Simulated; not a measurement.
`OC[SiH](F)S` + `Cl[SiH2]C#C[SiH2]Cl` → `OC[SiH](S)Cl` + `F[SiH2]C#C[SiH2]Cl`  (redistribution)

Program: an electronic-structure code. Geometries: PBE0-D4/def2-TZVP. ΔE: electronic, gas phase. CBS: MP2 limit from def2 TZ/QZ plus the TZ coupled-cluster correction, frozen cores. Functionals use def2-TZVPP. B3LYP here is the variant with VWN-RPA as its local correlation; programs differ in this. One conformer a species, not always the lowest.

`OC[SiH](F)S`:

Z-matrix (Å, degrees):
```
C
Si 1 1.880
O 1 1.425 2 110.3
H 1 1.098 2 111.3 3 124.5
H 1 1.093 2 109.9 3 -117.4
S 2 2.114 1 109.2 3 55.3
F 2 1.607 1 105.1 3 -64.1
H 2 1.481 1 115.4 3 177.9
H 3 0.961 1 108.3 2 66.8
H 6 1.348 2 91.2 1 -31.5
```

`Cl[SiH2]C#C[SiH2]Cl`:

Cartesian coordinates in Å:
```
Cl 2.239 2.824 -0.615
Si 0.433 2.061 -1.207
C 0.113 0.515 -0.300
C -0.112 -0.516 0.298
Si -0.433 -2.062 1.206
Cl -2.251 -2.810 0.635
H 0.492 1.778 -2.656
H -0.623 3.045 -0.890
H -0.470 -1.782 2.656
H 0.612 -3.053 0.873
```

`OC[SiH](S)Cl`:

Cartesian coordinates in Å:
```
O -0.129 -1.563 0.197
C 0.788 -0.484 0.222
Si -0.101 1.057 -0.392
S -1.965 1.212 0.599
Cl -0.293 0.932 -2.437
H 0.314 -2.358 0.503
H 1.661 -0.670 -0.418
H 1.154 -0.278 1.239
H 0.681 2.280 -0.105
H -2.108 -0.128 0.591
```

`F[SiH2]C#C[SiH2]Cl`:

```xyz
10

F     1.164    2.839   -1.347
Si    0.924    2.259    0.118
C     0.237    0.578   -0.022
C    -0.222   -0.545   -0.082
Si   -0.910   -2.228   -0.197
Cl   -1.223   -2.951    1.692
H    -0.045    3.132    0.814
H     2.224    2.205    0.819
H    -2.205   -2.182   -0.908
H     0.056   -3.108   -0.887
```

| level | ΔE (kcal/mol) | difference from CCSD(T)/CBS |
| --- | --- | --- |
| PBE-D4 | 1.2 | 1.0 |
| r2SCAN-D4 | 1.0 | 0.8 |
| PBE0-D4 | 0.6 | 0.4 |
| B3LYP-D4 | 0.5 | 0.3 |
| ωB97X-V | 0.5 | 0.3 |
| ωB97M-V | 0.5 | 0.3 |
| B2PLYP | 0.5 | 0.3 |
| PBE | 1.4 | 1.2 |
| r2SCAN | 1.1 | 0.9 |
| PBE0 | 0.8 | 0.6 |
| B3LYP | 0.8 | 0.6 |
| HF/def2-TZVPP | -0.2 | -0.4 |
| MP2/def2-TZVPP | -0.1 | -0.3 |
| CCSD/def2-TZVPP | 0.2 | 0.0 |
| CCSD(T)/def2-TZVPP | 0.3 | 0.1 |
| MP2/def2-QZVPP | -0.2 | -0.4 |
| CCSD(T)/CBS | 0.2 | 0 |

Largest T1 diagnostic among the species: 0.012.

CCSD(T)/CBS has its own doubt, a few kJ/mol and more with outer-core shells, so smaller differences from it don't rank the levels.

Wall-clock times of runs on species here (10 atoms): PBE-D4/def2-TZVPP single point (4 runs), 2.3 to 3.8 s each; r2SCAN-D4/def2-TZVPP single point (4 runs), 4.6 to 7.5 s each; wB97X-V/def2-TZVPP single point (4 runs), 7.5 to 13 s each; wB97M-V/def2-TZVPP single point (4 runs), 11 to 19 s each; PBE0-D4/def2-TZVP relaxation (4 runs), 31 to 57 s each; PBE0-D4/def2-TZVP vibrational analysis (2 runs), 4 min each. They ran on 4 threads of various Arm Neoverse and Intel Xeon processors (where recorded). Some hosts were shared, so the times are rough. The program was a development build.
